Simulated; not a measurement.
The numbers below are computed, except where a source is named.
The silicon ion Si3+, configuration [Ne] 3s1. Level of theory: Dirac Kohn-Sham, OLYP, spin-unpolarised, spherical densities, finite nucleus; Fermi nuclear charge, rms radius 3.1224 fm (a radial shooting solver on a logarithmic mesh with Libxc functionals).

Unscreened Slater integrals over Kohn-Sham orbitals (eV). Large and small components are both included. Empty in this configuration: 3p1/2.

integral           value
F0(3s1/2,3s1/2)   13.150
F0(3s1/2,2p3/2)   17.375
G1(3s1/2,2p3/2)   1.3545
F0(3s1/2,2p1/2)   17.382
G1(3s1/2,2p1/2)   1.3533
F0(3s1/2,2s1/2)   17.259
G0(3s1/2,2s1/2)   1.0749
F0(3s1/2,3p1/2)   12.381
G1(3s1/2,3p1/2)   8.2592
F0(2p3/2,2p3/2)   46.919
F2(2p3/2,2p3/2)   21.568
F0(2p3/2,2p1/2)   47.015
G2(2p3/2,2p1/2)   21.580
F0(2p3/2,2s1/2)   44.985
G1(2p3/2,2s1/2)   26.878
F0(2p3/2,3p1/2)   15.875
G2(2p3/2,3p1/2)   1.1489
F0(2p1/2,2p1/2)   47.111
F0(2p1/2,2s1/2)   45.065
G1(2p1/2,2s1/2)   26.880
F0(2p1/2,3p1/2)   15.882
G0(2p1/2,3p1/2)   1.1727
F0(2s1/2,2s1/2)   43.736
F0(2s1/2,3p1/2)   15.724
G1(2s1/2,3p1/2)  0.91522
F0(3p1/2,3p1/2)   11.742

The run behind this took 0.06 s of wall time on one thread (processor not recorded).
